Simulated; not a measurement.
Starting geometry of a relaxation: MnF2 (intended: SMILES [F][Mn][F]), all coordinates scaled by 1.25.

```xyz
3

Mn     0.0775     0.0041    -0.0097
F     -0.2871     1.5900    -1.3867
F      0.2096    -1.5941     1.3963
```
Charge 0, spin multiplicity 6.

Describe the outcome of relaxing it with PBE/def2-TZVP, unrestricted as run.

After 6 energy evaluations the energy has fallen by 35.7 kcal/mol and the intended bonds are there. The end point (D∞h): minimum.

Final geometry:
```xyz
3

Mn     0.0015     0.0001    -0.0002
F     -0.2096     1.3390    -1.1703
F      0.2081    -1.3390     1.1704
```

At the end point <S²> = 8.76. The multiplicity was held at 6; other spin states were not compared, and one may lie lower. Bonds are judged by distance (1.2 times the sum of covalent radii, 1.32 for bridging hydrogen, 1.5 where pieces are held stiffly; atoms across a flat four-ring of two O, N, S or halogen bridges, and doubly bridged s-block atoms, are not joined).
